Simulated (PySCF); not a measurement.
**Distorted geometries of [Er(Cp)]2+**

[Er(Cp)]2+ (singlet in the valence; each metal's 4f electrons, 11 of them, lie in its core potential, out of spins and levels). PySCF 2.14.0, RKS r2SCAN, Er lcecp-1-SVP with ECP57, C def2-SVP, H def2-SVP; non-relativistic Hamiltonian with scalar-relativistic core potentials where named; density fitting; no spin-orbit coupling. Relaxed geometry:

```xyz
11

Er    0.0000    0.0000   -0.5641
C     1.2149    0.0000    1.6033
C     0.3754    1.1554    1.6033
C    -0.9829    0.7141    1.6033
C    -0.9829   -0.7141    1.6033
C     0.3754   -1.1554    1.6033
H     2.3107    0.0000    1.6440
H     0.7140    2.1976    1.6440
H    -1.8694    1.3582    1.6440
H    -1.8694   -1.3582    1.6440
H     0.7140   -2.1976    1.6440
```

Task: Order these distorted geometries by energy above the relaxed one, lowest first.
A.
```xyz
11

Er    0.1093    0.0117   -0.5777
C     1.2748    0.0083    1.5329
C     0.2656    1.1625    1.6299
C    -1.0589    0.7112    1.4238
C    -0.8887   -0.8150    1.5374
C     0.3958   -1.1149    1.6671
H     2.4545    0.1067    1.8300
H     0.4547    2.0986    1.7108
H    -1.7970    1.4235    1.5238
H    -1.9194   -1.2711    1.6880
H     0.7093   -2.3213    1.7067
```
B.
```xyz
11

Er    0.0266    0.0666   -0.5815
C     1.2420   -0.0473    1.5734
C     0.3826    1.1774    1.5992
C    -0.9543    0.7103    1.7026
C    -0.9162   -0.7534    1.5878
C     0.4104   -1.1647    1.6445
H     2.3041   -0.0275    1.6291
H     0.7630    2.1651    1.7042
H    -1.9571    1.3166    1.6080
H    -1.9008   -1.3106    1.6393
H     0.5996   -2.1324    1.5661
```
C.
```xyz
11

Er   -0.2576    0.1865   -0.4160
C     1.2135   -0.1611    1.7141
C     0.5659    1.0096    1.6445
C    -1.0873    0.8425    1.2870
C    -1.1029   -0.9314    1.3531
C     0.3264   -1.3418    1.6750
H     2.4602    0.1964    1.8433
H     0.9191    2.1099    1.5505
H    -1.9533    1.6485    1.5424
H    -1.8081   -1.4130    1.6865
H     0.7240   -2.1462    1.7921
```

Result: B (0.77 eV), A (2.26 eV), C (6.77 eV).

Task: Which forces (eV/Å) act in the one that lies 6.77 eV up?

Result: 
```
Er    1.76  -1.02  -6.84
C     3.72   0.76   0.46
C    -5.35   3.78  -0.27
C     0.91  -0.61   4.66
C    12.14   7.52  -0.39
C    -7.21  13.05  -1.96
H    -3.27  -2.56  -0.31
H    -0.05  -1.74   0.32
H     1.78  -2.15  -0.09
H    -8.78  -5.84   3.08
H     4.36 -11.19   1.33
```
Forces carry noise of the integration grid, about 0.01 to 0.03 eV/Å.

No frequency check is given that shows the relaxed geometry to be a minimum. An lcecp potential fixes the number of 4f electrons, so in runs with it no electron can move into or out of that shell.

Time and hardware: 4 timed runs behind this (inputs of 11 atoms) took 10 to 52 s of wall time each, on 2 threads of Arm Neoverse V2. The hosts were shared with other jobs, which can slow a run.
